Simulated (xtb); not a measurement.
The xtb input:
```
$ xtb mol.xyz --gfn 1 --opt --json

# file mol.xyz
6

C     -0.06758990     1.15257811    -0.02523598
S     -0.03558123    -0.66641251    -0.02942979
H      1.28494740    -0.82569619     0.03876433
H     -1.10632768     1.41435814    -0.05713891
H      0.43097395     1.52688898     0.89323730
H      0.43470045     1.53383124    -0.86471395
```

### Question
What HOMO-LUMO gap does GFN1-xTB (xtb) give?

### Answer
5.78 eV

### Question
What is the computed total energy at the end of the optimisation (GFN1-xTB)?

### Answer
-7.9586 Eh
